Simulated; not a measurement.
Isolated molecules relaxed with PBE0-D4/def2-TZVP; ΔE leaves out vibrations. CBS: MP2 limit from def2 TZ/QZ plus the TZ coupled-cluster correction, frozen cores. This one scheme is used for every species. Functionals use def2-TZVPP. HSE06 is defined as in plane-wave codes. Each species was taken in one conformer, which may not be the lowest.

`OC[SiH2]CCl` + NH₃ → `N[SiH2]CCl` + CH₃OH  (ligand exchange at the Si–C bond)

`OC[SiH2]CCl`:

```xyz
12

O    -0.025   -2.017    0.800
C    -0.135   -1.401   -0.470
Si    0.675    0.303   -0.584
C    -0.339    1.578    0.375
Cl   -0.610    1.024    2.060
H    -0.336   -1.397    1.467
H    -1.183   -1.335   -0.803
H     0.363   -2.063   -1.185
H     0.707    0.761   -2.003
H     2.049    0.275   -0.024
H    -1.324    1.727   -0.069
H     0.159    2.546    0.436
```

NH₃:

```xyz
4

N    -0.058    0.256   -0.101
H     0.030   -0.429   -0.841
H     0.811    0.247    0.418
H    -0.782   -0.074    0.525
```

`N[SiH2]CCl`:

Z-matrix (Å, degrees):
```
Si
C 1 1.888
N 1 1.711 2 115.1
H 1 1.488 2 107.2 3 -119.6
H 1 1.484 2 106.4 3 121.2
Cl 2 1.790 1 108.7 3 -57.7
H 2 1.092 1 112.3 3 -176.3
H 2 1.091 1 112.6 3 60.9
H 3 1.007 1 120.0 2 64.3
H 3 1.007 1 120.4 2 -81.1
```

CH₃OH:

Z-matrix (Å, degrees):
```
C
O 1 1.409
H 1 1.097 2 112.4
H 1 1.090 2 107.0 3 -118.5
H 1 1.097 2 112.4 3 123.0
H 2 0.959 1 108.5 3 -61.6
```

Is it downhill or uphill in electronic energy at CCSD(T)/CBS, and by how much? (Best estimate.)

The calculation gave: Downhill: ΔE = -65.0 kJ/mol.

What do these levels give: PBE-D4, HSE06-D4, B2PLYP, SCS-MP2/def2-QZVPP, MP2/CBS(def2), CCSD/CBS(def2)? (Estimate.)

The calculation gave: PBE-D4 -53.1, HSE06-D4 -59.7, B2PLYP -69.0, SCS-MP2/def2-QZVPP -71.2, MP2/CBS(def2) -68.0, CCSD/CBS(def2) -68.6 kJ/mol.

What do rigid-rotor, harmonic-oscillator terms from PBE0-D4/def2-TZVP frequencies (298.15 K, 1 bar) make of the CCSD(T)/CBS value? (Best estimate.)

The program gave: ΔZPE = +1.7 kJ/mol, ΔH = -64.4 kJ/mol, ΔS = 22 J/(mol·K), ΔG = -71.0 kJ/mol.

Largest T1 diagnostic among the species: 0.010.

From r2SCAN to r2SCAN0 (25 % exact exchange), in def2-TZVPP and without D4, ΔE moves by −3.9 kJ/mol. At CCSD(T), def2-SVP lies +6.7 kJ/mol from the extrapolated value and def2-TZVPP +0.6 kJ/mol. In def2-TZVPP, CCSD(T) changes the Hartree–Fock value by +22.3 kJ/mol (the triples alone add +3.6 kJ/mol) and MP2 changes it by +19.3 kJ/mol.

Wall times of runs on species here (4 to 12 atoms): CCSD(T)/def2-SVP single point (4 runs), 0.51 to 4.9 s each on 2 to 4 threads; PBE-D4/def2-TZVPP single point (4 runs), 1.1 to 3.1 s each on 2 to 4 threads; PBE0-D4/def2-TZVP relaxation (4 runs), 2.4 to 31 s each on 2 to 4 threads; MP2/def2-QZVPP single point (2 runs), 16 to 30 s each on 2 to 4 threads; CCSD(T)/def2-QZVPP single point (2 runs), 10 to 87 s each on 2 threads; PBE0-D4/def2-TZVP vibrational analysis (4 runs), 7.5 s to 2.5 min each on 2 to 4 threads. They ran on various AMD EPYC, Arm Neoverse and Intel Xeon processors (where recorded). Some hosts were shared, and the program was a development build.
